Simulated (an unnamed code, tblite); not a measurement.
Forces on Au(CO)Me (C2H3AuO) at its PBE0-D4/def2-SVP geometry. Charge 0, multiplicity 1.

In the def2 sets Au takes a core potential; there is no spin–orbit coupling. The xTB rows come from tblite.

GFN1-xTB (tblite), largest force 1.05 eV/Å:

```xyz
7
positions Å, forces eV/Å
Au   -0.526   -0.315    0.059   -0.898   -0.539    0.096
C    -2.203   -1.322    0.239    0.634    0.381   -0.066
O    -3.169   -1.902    0.340    0.190    0.114   -0.022
C     1.222    0.733   -0.132    0.143    0.086   -0.017
H     2.063    0.184    0.322   -0.277    0.365   -0.245
H     1.150    1.714    0.365    0.182   -0.407   -0.266
H     1.463    0.907   -1.193    0.026    0.001    0.519
```

GFN2-xTB (tblite), largest force 0.84 eV/Å:

```
Au -0.625 -0.375 0.067
C 0.718 0.432 -0.072
O 0.042 0.024 -0.008
C -0.360 -0.216 0.037
H -0.211 0.470 -0.286
H 0.305 -0.397 -0.310
H 0.130 0.061 0.572
```

r2SCAN-D4/def2-TZVP (unnamed code), largest force 0.72 eV/Å:

```
Au -0.267 -0.160 0.028
C 0.612 0.367 -0.065
O -0.209 -0.125 0.022
C 0.173 0.103 -0.019
H -0.225 0.120 -0.108
H -0.005 -0.251 -0.118
H -0.079 -0.055 0.260
```

Wall time with 7 atoms in the input: r2SCAN-D4/def2-TZVP single point in the unnamed code, 2.3 s on 4 threads, on Arm Neoverse V2. The hosts were shared, so the times are rough. The unnamed code was a development build.
